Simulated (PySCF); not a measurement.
# Electron correlation in Po⁴⁷⁺ (polonium, charge +47)

Starting occupation: [Kr] 4d1, 4d5/2 with m_j = +5/2. Computed with PySCF 2.14 in an even-tempered Gaussian basis (16 s from 6.6 bohr⁻², ratio 2.8; 14 p from 8.5 bohr⁻², ratio 2.8; 9 d from 8.5 bohr⁻², ratio 2.8; 3 f from 30 bohr⁻², ratio 3), with X2C-1e with screened-nucleus spin-orbit coupling, Gaussian nucleus. Frozen: [Ar] 3d10; 9 electrons correlated; the 94 highest virtual spinors left out.

MP2 pair energies summed by pair of shells (mhartree):

```csv
pair,energy,share (%)
4p1/2-4p3/2,-86.07,31.0
4p3/2-4p3/2,-84.12,30.3
4d5/2-4p3/2,-25.67,9.2
4p1/2-4p1/2,-24.17,8.7
4p3/2-4s1/2,-18.75,6.8
4d5/2-4p1/2,-12.93,4.7
4p1/2-4s1/2,-11.34,4.1
4s1/2-4s1/2,-8.71,3.1
4d5/2-4s1/2,-5.82,2.1
```

Total MP2 correlation energy: -277.58 mhartree.

At this charge the one-electron X2C treatment keeps the bare 1/r₁₂, with no two-electron picture change or Breit term. The effect here is smaller than on the frozen 1s shell.
